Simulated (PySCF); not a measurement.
Choosing a molecule for a target property.

Each SMILES stands for a single optimised conformer of the isolated species, non-relativistic unless stated; the electronic structure was computed with PySCF and density fitting.

The conformers computed, where there is a choice (atom-mapped SMILES and torsion angles):
- `[CH2:1]=[N:2][C:3]1([O:4][CH2:5][SiH3:6])[CH2:7][SiH2:8][CH2:9]1`: C1–N2–C3–O4 164°, N2–C3–O4–C5 52°, C3–O4–C5–Si6 -51°
- `[CH3:1][Si@@H:2]([SiH3:3])[CH2:4][O:5][CH2:6][CH2:7][C:8]#[N:9]`: C1–Si2–C4–O5 -158°, Si2–C4–O5–C6 169°, C4–O5–C6–C7 76°, O5–C6–C7–C8 176°
- `[Cl:1][SiH2:2][PH:3][SiH2:4][c:5]1[cH:6][cH:7][cH:8][cH:9][cH:10]1`: Cl1–Si2–P3–Si4 165°, Si2–P3–Si4–C5 70°, P3–Si4–C5–C6 -119°
- `[H]/[N:6]=[CH:5]/[C:4]([CH2:3][O:2][CH3:1])=[CH:7]\[SiH2:8][SiH3:9]`: C1–O2–C3–C4 180°, O2–C3–C4–C5 179°, C3–C4–C5–N6 1°, C4–C7–Si8–Si9 -61°
- `[SiH3:1][O:2][SiH2:3][C@H:4]1[CH2:5][C@@H:6]([Cl:7])[CH2:8]1`: O2–Si3–C4–C5 -52°

Problem. Wanted: dipole moment below 2 D (PBE0/pcSseg-1) and HOMO–LUMO gap below 7 eV (PBE0/pcSseg-1), at GFN2-xTB geometries. Which candidate meets both?
A. `[SiH3]O[SiH2][C@H]1C[C@@H](Cl)C1`
B. `Cl[SiH2]P[SiH2]c1ccccc1`
C. `O(C[SiH3])C1(N=C)C[SiH2]C1`
D. `C[Si@@H]([SiH3])COCCC#N`
E. `[H]/N=C/C(=C\[SiH2][SiH3])COC`

Solution. E. Computed values:
```
                         species  dipole moment  HOMO–LUMO gap
   [H]/N=C/C(=C\[SiH2][SiH3])COC         0.46 D        5.67 eV
[SiH3]O[SiH2][C@H]1C[C@@H](Cl)C1         1.77 D        7.97 eV
         Cl[SiH2]P[SiH2]c1ccccc1         2.44 D        6.47 eV
      O(C[SiH3])C1(N=C)C[SiH2]C1         3.41 D        5.84 eV
         C[Si@@H]([SiH3])COCCC#N         3.90 D        8.08 eV
```

Timing: 5 timed runs behind this (PBE0/pcSseg-1 NMR shielding; inputs of 19 to 22 atoms) took 79 s to 2.4 min of wall time each (median 2 min), on one thread of Arm Neoverse N1. The hosts were shared with other jobs.
